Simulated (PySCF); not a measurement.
A PySCF script (with the pyscf-properties extension) for the NMR shieldings of `NC(=S)c1cccnc1`, C6H6N2S, on a GFN2-xTB geometry:

```python
import basis_set_exchange as bse
import numpy as np
from pyscf import gto, dft
from pyscf.prop import nmr

atoms = """
N    -2.551072    0.588056    0.393419
C    -1.701796    0.054407   -0.501577
S    -2.256767   -0.494183   -1.951609
C    -0.279100    0.010951   -0.163403
C     0.557632   -0.945925   -0.741054
C     1.899329   -0.954696   -0.412649
C     2.364216   -0.006100    0.488592
N     1.589139    0.921861    1.023313
C     0.311012    0.935500    0.703877
H    -2.257000    0.857789    1.316543
H    -3.529764    0.622522    0.159527
H     0.139401   -1.663731   -1.431519
H     2.570171   -1.682286   -0.841212
H     3.401758    0.020383    0.793171
H    -0.261572    1.743443    1.142668
"""
names = dict.fromkeys(["N", "C", "S", "H"], "pcSseg-1")
basis = {el: gto.basis.parse(bse.get_basis(n, elements=[el], fmt="nwchem")) for el, n in names.items()}
mol = gto.M(atom=atoms, basis=basis, charge=0, verbose=0)
mf = dft.RKS(mol, xc="PBE0")
mf.grids.level = 2
mf.grids.alignment = dft.numint.BLKSIZE   # the property module wants whole blocks of grid points
mf.conv_tol = 1e-9
mf.kernel()

calc = nmr.RKS(mf)   # GIAO
C = mf.mo_coeff
Co = C[:, mf.mo_occ > 0]
resp = mf.gen_response(singlet=True, hermi=2)
def vind(x):   # induced exchange potential for any number of trial vectors
    d = np.einsum("pi,xij,qj->xpq", C, 2 * x.reshape(-1, C.shape[1], Co.shape[1]), Co, optimize=True)
    return np.einsum("xpq,pi,qj->xij", resp(d - d.transpose(0, 2, 1)), C, Co, optimize=True).ravel()
mo1, _ = nmr.rhf.solve_mo1(calc, with_cphf=vind)
sigma = calc.kernel(mo1)
for i, s in enumerate(sigma):   # ppm
    print("%2d %-2s %9.2f" % (i, mol.atom_pure_symbol(i), np.trace(s) / 3))
```

Q: What does it print?

A: 
```
 0 N     126.45
 1 C     -19.44
 2 S     119.67
 3 C      51.10
 4 C      38.83
 5 C      58.48
 6 C      28.18
 7 N     -88.04
 8 C      40.09
 9 H      25.19
10 H      24.67
11 H      22.71
12 H      24.21
13 H      22.73
14 H      22.80
```

These numbers come from an equivalent density-fitted implementation of the same equations, which agrees with the script to about 0.01 ppm for H and up to a few tenths of a ppm for heavy atoms, so last digits may differ.

Q: Turn these shieldings into chemical shifts. Chemical shifts δ = σref − σ; ¹⁵N (σref 267.73) vs NH3; TMS for ¹³C (σref 186.93), ¹H (σref 31.72); ³³S (σref 503.73) against CS2, all at this level.

A: Averaging equivalent atoms: N 7: 355.8; N 0: 141.3; C 1: 206.4; C 6: 158.7; C 4: 148.1; C 8: 146.8; C 3: 135.8; C 5: 128.4; S 2: 384; H 11: 9.01; H 13: 8.99; H 14: 8.91; H 12: 7.50; H 10: 7.05; H 9: 6.52 ppm. Experimental scales use liquid or dissolved standards, which lie at an offset from isolated NH3 (liquid NH3: subtract about 20 ppm). Unscaled 15N shifts of sp2 nitrogen come out 20 to 40 ppm too high even then.

Size and cost of the density-fitted run: 190 basis functions, 30 s wall time on 1 thread of an Arm Neoverse V1, shared host.
